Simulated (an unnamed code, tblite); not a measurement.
Forces on Cr tetrapyrazinoporphyrazine (C₂₄H₈CrN₁₆) at its r2SCAN-D4/def2-SVP geometry. Total charge 0; quintet.

The xTB rows come from tblite. Correlated methods freeze 45 core orbitals; core or outer-core shells of Cr are correlated, in sets that lack core-valence functions. Single mean-field runs in def2-SVP are fitted with def2-universal-jkfit. At B2PLYP/def2-SVP the charge 0 quintet is spin-contaminated (final ⟨S²⟩ up to 6.20, 6.00 for a pure state).

GFN2-xTB (tblite), largest force 0.96 eV/Å:

```xyz
49
positions Å, forces eV/Å
C     3.587   -4.826    2.320   -0.033    0.053    0.003
C     3.492   -4.105    3.535   -0.025    0.024   -0.052
N     2.827   -2.955    3.652    0.234   -0.681   -0.624
C     2.260   -2.553    2.515   -0.134    0.454    0.486
C     2.352   -3.273    1.304   -0.043   -0.214   -0.641
N     3.018   -4.422    1.184    0.115    0.232    0.916
C     1.609   -2.515    0.301    0.031    0.022    0.164
N     1.479   -2.886   -0.958   -0.326    0.640    0.213
C     0.808   -2.205   -1.867   -0.078    0.066   -0.136
N     0.127   -1.015   -1.702   -0.025    0.195    0.333
C    -0.444   -0.631   -2.899    0.091   -0.139    0.000
N    -1.171    0.443   -3.141    0.259   -0.101    0.697
C    -1.471    1.355   -2.236   -0.055    0.132    0.097
N    -1.103    1.381   -0.905    0.216   -0.267    0.174
C    -1.618    2.509   -0.298   -0.034   -0.023   -0.166
N    -1.481    2.885    0.959    0.326   -0.640   -0.212
C    -0.805    2.207    1.866    0.080   -0.064    0.135
N    -0.130    1.013    1.703    0.022   -0.200   -0.330
C     0.447    0.633    2.898   -0.091    0.145   -0.003
N     1.167   -0.445    3.142   -0.257    0.098   -0.696
C     1.461   -1.361    2.239    0.052   -0.131   -0.093
N     1.096   -1.385    0.908   -0.212    0.271   -0.177
C     0.127    1.646    3.902    0.377   -0.542    0.154
N     0.467    1.708    5.189   -0.519    0.788   -0.134
C    -0.006    2.789    5.810   -0.016   -0.006   -0.061
C    -0.792    3.773    5.165    0.023   -0.048   -0.032
N    -1.129    3.710    3.876    0.476   -0.461    0.683
C    -0.655    2.628    3.257   -0.354    0.369   -0.443
C    -2.370    3.262   -1.299    0.052    0.212    0.638
N    -3.040    4.408   -1.178   -0.123   -0.234   -0.915
C    -3.617    4.808   -2.312    0.035   -0.054    0.002
C    -3.525    4.084   -3.525    0.030   -0.024    0.051
N    -2.854    2.938   -3.644   -0.240    0.683    0.620
C    -2.279    2.541   -2.509    0.136   -0.452   -0.482
C    -0.111   -1.636   -3.906   -0.382    0.538   -0.152
N    -0.442   -1.692   -5.196    0.524   -0.788    0.132
C     0.042   -2.766   -5.821    0.018    0.006    0.060
C     0.830   -3.749   -5.176   -0.026    0.046    0.030
N     1.157   -3.693   -3.884   -0.476    0.466   -0.685
C     0.671   -2.619   -3.262    0.353   -0.370    0.444
H     4.152   -5.766    2.290   -0.299    0.450   -0.084
H     3.984   -4.492    4.435   -0.274    0.269   -0.388
H     0.239    2.901    6.874   -0.068   -0.144   -0.523
H    -1.151    4.639    5.734    0.130   -0.389   -0.363
H    -4.185    5.745   -2.281    0.300   -0.447    0.083
H    -4.024    4.468   -4.424    0.279   -0.268    0.386
H    -0.194   -2.874   -6.886    0.062    0.143    0.525
H     1.200   -4.609   -5.748   -0.135    0.383    0.367
Cr   -0.003   -0.002    0.001    0.003    0.001   -0.001
```

r2SCAN-D4/def2-SVP (unnamed code), largest force 0.02 eV/Å:

```
C -0.001 -0.001 0.012
C 0.006 -0.006 -0.007
N -0.004 0.003 -0.002
C -0.001 0.004 0.003
C 0.006 0.003 -0.006
N -0.005 0.001 -0.003
C 0.007 -0.017 0.003
N -0.001 0.011 0.003
C 0.004 -0.013 -0.013
N -0.001 0.009 0.020
C 0.000 0.000 -0.020
N 0.003 -0.005 0.011
C -0.011 0.012 -0.010
N 0.014 -0.014 0.007
C -0.010 0.016 -0.005
N 0.003 -0.010 -0.003
C -0.004 0.015 0.012
N 0.000 -0.013 -0.017
C -0.002 0.005 0.018
N -0.001 0.002 -0.011
C 0.009 -0.010 0.014
N -0.012 0.017 -0.010
C 0.007 -0.002 -0.003
N -0.002 -0.004 -0.001
C -0.008 0.009 -0.001
C 0.010 -0.002 0.009
N -0.004 -0.002 -0.004
C -0.003 0.000 -0.002
C 0.001 -0.007 0.002
N 0.000 0.002 0.002
C 0.001 -0.002 -0.005
C -0.002 0.005 0.006
N 0.000 0.001 -0.003
C 0.001 -0.004 0.003
C -0.011 0.000 0.004
N 0.002 -0.001 0.001
C 0.012 -0.008 0.000
C -0.011 0.001 -0.011
N -0.001 0.005 0.003
C 0.005 0.001 0.004
H -0.001 -0.001 -0.004
H -0.001 0.002 0.003
H 0.002 -0.005 0.002
H -0.002 0.002 -0.004
H 0.000 0.003 0.004
H 0.002 -0.003 -0.004
H -0.003 0.007 -0.001
H 0.002 -0.004 0.006
Cr 0.002 -0.001 0.000
```

B2PLYP/def2-SVP (unnamed code), largest force 1.91 eV/Å:

```
C 0.073 -0.179 -0.110
C -0.034 0.102 0.082
N 0.153 -0.211 0.095
C -0.210 0.248 -0.224
C 0.111 0.003 0.370
N 0.016 0.007 0.083
C -0.677 1.256 0.299
N -0.070 0.124 0.007
C -0.576 1.200 0.561
N 0.992 -1.476 0.313
C -0.383 0.095 -1.164
N 0.357 -0.382 0.438
C -0.655 0.759 -0.647
N -0.655 1.524 0.940
C 0.553 -1.046 -0.301
N 0.169 -0.323 -0.087
C 0.503 -1.025 -0.408
N -0.965 1.639 0.109
C 0.014 0.491 1.078
N -0.067 -0.179 -0.628
C 0.466 -0.263 1.095
N 0.426 -1.270 -1.212
C 0.152 -0.532 -0.591
N -0.027 0.267 0.474
C 0.197 -0.290 0.077
C -0.158 0.196 -0.157
N -0.001 0.123 0.265
C 0.044 -0.216 -0.294
C 0.209 -0.283 0.129
N -0.163 0.186 -0.165
C -0.001 0.132 0.272
C 0.077 -0.248 -0.257
N -0.306 0.374 -0.265
C 0.451 -0.638 0.207
C -0.004 0.147 0.351
N 0.040 -0.164 -0.216
C -0.062 0.107 -0.015
C 0.104 -0.191 -0.021
N -0.039 0.039 -0.064
C -0.157 0.097 -0.353
H -0.058 0.097 0.007
H -0.042 0.027 -0.089
H -0.028 -0.003 -0.095
H 0.036 -0.082 -0.047
H 0.050 -0.085 -0.011
H 0.043 -0.027 0.085
H 0.027 0.004 0.099
H -0.040 0.087 0.060
Cr 0.110 -0.216 -0.076
```

Time and hardware: 3 timed runs behind this (inputs of 49 atoms), on 1 to 2 threads of AMD EPYC 7R13, plus one NVIDIA H100 GPU for 2 of the runs. Among them: r2SCAN-D4/def2-SVP single point in the unnamed code, 13 s on one NVIDIA H100 GPU, with 2 threads. The hosts and some GPUs were shared with other jobs. The unnamed code was a development build.
